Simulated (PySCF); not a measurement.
Delta-SCF ions had no search for a lower state. Excitations are Tamm–Dancoff values on a coarser integration grid. The basis has no diffuse functions, so Rydberg states are missing or too high.

Z-matrix (Å, degrees):
```
N
N 1 1.4120
B 2 1.4279 1 128.88
N 3 1.4237 2 126.92 1 0.01
H 4 1.0130 3 113.30 2 -180.00
B 4 1.4248 5 114.09 3 179.99
N 6 1.4248 4 123.16 5 180.00
H 7 1.0130 6 114.09 4 180.00
B 7 1.4237 8 113.30 6 -179.99
B 1 1.4397 2 108.08 3 179.99
N 10 1.4245 1 107.90 2 0.00
H 11 1.0087 10 125.97 1 179.99
B 11 1.4245 12 125.98 10 179.97
H 10 1.2002 11 127.80 12 -0.01
H 13 1.2002 11 127.81 12 0.02
H 3 1.2073 4 118.50 5 0.00
H 9 1.2073 7 118.50 8 0.00
H 6 1.2113 4 118.42 5 0.00
```
Charge 0, multiplicity 1.

Problem. Predict the dipole moment, vertical ionisation energy (Delta-SCF), total energy, HOMO, S1 excitation (TDA), LUMO, T1 excitation (TDA) and brightest of the four lowest singlets (TDA) from PBE-D3(BJ)/def2-TZVP // PBE0-D3(BJ)/def2-SVP (PySCF).

Solution. 
```json
{
  "dipole_moment": "0.25 D",
  "vertical ionisation energy (Delta-SCF)": "8.27 eV",
  "total_energy": "-10960.88 eV",
  "HOMO": "-5.67 eV",
  "S1 excitation (TDA)": "4.11 eV",
  "LUMO": "-1.67 eV",
  "T1 excitation (TDA)": "3.88 eV",
  "brightest of the four lowest singlets (TDA)": "5.89 eV"
}
```
